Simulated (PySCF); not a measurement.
One conformer, gas phase, one averaged value for each set of equivalent atoms, relativity neglected. GIAO PBE0/pcSseg-1 shieldings; GFN2-xTB structure; PySCF.

References, each an isolated molecule treated in the same way: TMS for 1H (σ = 31.72 ppm), 13C (σ = 186.93 ppm). Shifts are as computed. Against solution values, carbons near 30 ppm lie about +3 ppm off and those near 130 ppm about +5 ppm; carbons on Cl a further +6 ppm. Of 1211 compounds with measured shifts, 218 miss one by over three times the rms of a fit or turn the order of signals round; such compounds aren't used in these exercises. Carbons bonded to Cl come out too deshielded. OH and NH positions are gas-phase values without hydrogen bonding to other molecules.

(1) Order these molecules by the shift of their most shielded carbon, lowest δ first.
A. CC1=C(C#N)C=CC12CC2
B. C=CO[Si@](O)([SiH3])N[SiH3]
C. N#CCCc1ccccc1

(2) Order these molecules by the shift of their most deshielded carbon, lowest δ first.
A. C=CO[Si@](O)([SiH3])N[SiH3]
B. N#CCCc1ccccc1
C. CC1=C(C#N)C=CC12CC2

(3) How many 13C and 1H signals does each give (equivalence by symmetry and fast rotation, but not about amide C–N or C=N bonds)? `CC1=C(C#N)C=CC12CC2`, `C=CO[Si@](O)([SiH3])N[SiH3]`, `C=C/C(C(=O)Cl)=C(\C)CC`, `N#CCCc1ccccc1`

## Answers

(1) A (13.8 ppm, allylic methyl carbon), C (22.9 ppm, sp3 CH2 α to a nitrile), B (101.4 ppm, β carbon of an enol-ether or enamine type C=C).

(2) B (143.9 ppm, substituted aromatic carbon), A (153.7 ppm, alkene carbon bearing oxygen), C (171.2 ppm, fully substituted alkene carbon).

(3) CC1=C(C#N)C=CC12CC2: 8 C, 5 H; C=CO[Si@](O)([SiH3])N[SiH3]: 2 C, 7 H; C=C/C(C(=O)Cl)=C(\C)CC: 8 C, 6 H; N#CCCc1ccccc1: 7 C, 5 H.

Timing: 4 timed runs behind this (PBE0/pcSseg-1 NMR shielding; inputs of 19 to 21 atoms) took 38 to 76 s of wall time each, on one thread of Arm Neoverse N1 or Arm Neoverse V2 (where recorded). Some hosts were shared with other jobs.
